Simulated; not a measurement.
Mean bond length (Å) of eight silicon and germanium compounds: PBE-D3(BJ) beside PBE0-D3(BJ), computed with an electronic-structure code for isolated molecules in the bases named; differences from unrounded values. The eight are the first of their class met in an unordered collection, after screening for sound electronic states; none was chosen by its value. Each level has its own optimised geometry.

```tsv
molecule	basis	PBE0-D3(BJ)
C2H9ClOSi2, SMILES OCC[Si@H]([SiH3])Cl	def2-SVP	1.472
C3H10OSi2, SMILES CC(=O)[SiH2]C[SiH3]	def2-SVP	1.427
1,3-azasiletidine (C₂H₇NSi), SMILES C1NC[SiH2]1	def2-SVP	1.379
FH6NOSi2, SMILES N[Si@@H](O)[SiH2]F	def2-SVP	1.486
CH5F3Si2, SMILES C[Si@H](F)[SiH](F)F	def2-SVP	1.537
C4H8OSi, SMILES OCCC#C[SiH3]	def2-SVP	1.330
C2H9NOSi, SMILES C[Si@@H](OC)N	def2-SVP	1.292
C3H10OSi2, SMILES C=C[C@H]([SiH3])[SiH2]O	def2-SVP	1.408
```

Q: Estimate the PBE-D3(BJ) values and say how PBE-D3(BJ) differs from PBE0-D3(BJ) over the set. (Estimate from the structure and the level; the computed values follow.)

A: 
```tsv
molecule	PBE-D3(BJ)	difference
C2H9ClOSi2, SMILES OCC[Si@H]([SiH3])Cl	1.482	0.011
C3H10OSi2, SMILES CC(=O)[SiH2]C[SiH3]	1.437	0.010
1,3-azasiletidine (C₂H₇NSi), SMILES C1NC[SiH2]1	1.390	0.011
FH6NOSi2, SMILES N[Si@@H](O)[SiH2]F	1.499	0.013
CH5F3Si2, SMILES C[Si@H](F)[SiH](F)F	1.548	0.012
C4H8OSi, SMILES OCCC#C[SiH3]	1.340	0.010
C2H9NOSi, SMILES C[Si@@H](OC)N	1.303	0.011
C3H10OSi2, SMILES C=C[C@H]([SiH3])[SiH2]O	1.418	0.011
```
PBE-D3(BJ) lies below PBE0-D3(BJ) in 0 and above it in 8 of the eight; the mean signed difference is 0.011 and the largest 0.013 Å.
